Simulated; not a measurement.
Consider the ligand exchange at a B–N bond: `BN(C)B(C)F` + HI → `CB(F)I` + `BNC`.

Gas-phase electronic energies from the program, PBE0-D4/def2-TZVP geometries. CCSD(T)/CBS is the MP2 limit (def2-TZVPP, def2-QZVPP) plus CCSD(T) − MP2 in def2-TZVPP, frozen cores. Functionals use def2-TZVPP. def2 core potentials past Kr. For I outer-core shells are correlated without core-valence functions, which leaves a few kJ/mol of doubt a bond. Each species was taken in one conformer, which may not be the lowest.

`BN(C)B(C)F`:

```xyz
14

B    -0.774    1.385   -0.430
N    -0.497    0.185    0.252
C    -1.396   -0.276    1.313
B     0.648   -0.639   -0.034
C     1.761   -0.396   -1.099
F     0.758   -1.746    0.717
H    -1.749    2.013   -0.128
H    -0.047    1.767   -1.295
H    -0.867   -0.361    2.264
H    -2.214    0.433    1.427
H    -1.809   -1.258    1.075
H     2.733   -0.342   -0.596
H     1.634    0.499   -1.703
H     1.819   -1.264   -1.764
```

HI:

Z-matrix (Å, degrees):
```
I
H 1 1.610
```

`CB(F)I`:

Z-matrix (Å, degrees):
```
C
B 1 1.551
H 1 1.093 2 110.7
H 1 1.095 2 109.7 3 116.5
H 1 1.092 2 112.1 3 -122.5
F 2 1.315 1 122.4 3 126.6
I 2 2.149 1 121.6 3 -53.9
```

`BNC`:

Cartesian coordinates in Å:
```
B 0.294 -0.122 1.372
N 0.171 0.479 0.132
C -0.300 -0.135 -1.087
H -0.014 -1.275 1.491
H 0.703 0.527 2.290
H 0.429 1.448 0.028
H -0.556 -1.175 -0.884
H -1.192 0.369 -1.473
H 0.465 -0.116 -1.869
```

```
     species  PBE0 energy (Eh)
`BN(C)B(C)F`        -285.23177
          HI        -298.31821
    `CB(F)I`        -462.31117
       `BNC`        -121.23328
```

Task: Work out ΔE.

Result: ΔE = (-462.31117) + (-121.23328) − (-285.23177) − (-298.31821) = 0.00553 Eh = +14.5 kJ/mol. CCSD(T)/CBS gives +21.7 kJ/mol.

Task: What do rigid-rotor, harmonic-oscillator terms from PBE0-D4/def2-TZVP frequencies (298.15 K, 1 bar) make of the CCSD(T)/CBS value? (Estimate.)

Result: the program gave: ΔZPE = +10.1 kJ/mol, ΔH = +30.4 kJ/mol, ΔS = 32 J/(mol·K), ΔG = +20.8 kJ/mol. Modes under 50 cm⁻¹ make the entropy rough.

Largest T1 diagnostic among the species: 0.012.

From r2SCAN to r2SCAN0 (25 % exact exchange), in def2-TZVPP and without D4, ΔE moves by +3.4 kJ/mol. The D4 term adds +4.2 kJ/mol with B3LYP and +2.6 kJ/mol with PBE0; it sums over pairs of atoms, weighted by their polarisabilities, and B3LYP, whose exchange is more repulsive, gets the larger term. Leaving LDA and LC-ωPBE aside and taking each functional with its dispersion term where it has one, the values, not all of them listed here, spread over 17.3 kJ/mol, from PBE-D4 to CAM-B3LYP-D4. LDA lies +14.1 kJ/mol from PBE without D4.

B3LYP here is the variant with VWN-RPA as its local correlation; programs differ in this.

Wall-clock times of runs on species here (2 to 14 atoms): PBE-D4/def2-TZVPP single point (4 runs), 0.4 to 3.8 s each on 2 to 4 threads; CAM-B3LYP-D4/def2-TZVPP single point (4 runs), 0.45 to 4.5 s each on 2 to 4 threads; LC-wPBE/def2-TZVPP single point (3 runs), 0.85 to 3.6 s each on 2 to 4 threads; CCSD(T)/def2-QZVPP single point (2 runs), 2.6 to 12 s each on 2 threads, plus one NVIDIA H100 GPU for one of the runs; MP2/def2-QZVPP single point (2 runs), 4.6 to 57 s each on 4 threads; PBE0-D4/def2-TZVP vibrational analysis (4 runs), 3.6 s to 4.3 min each on 2 to 4 threads. They ran on Arm Neoverse V1 or Arm Neoverse V2 (where recorded). Some hosts and some GPUs were shared, and the program was a development build.
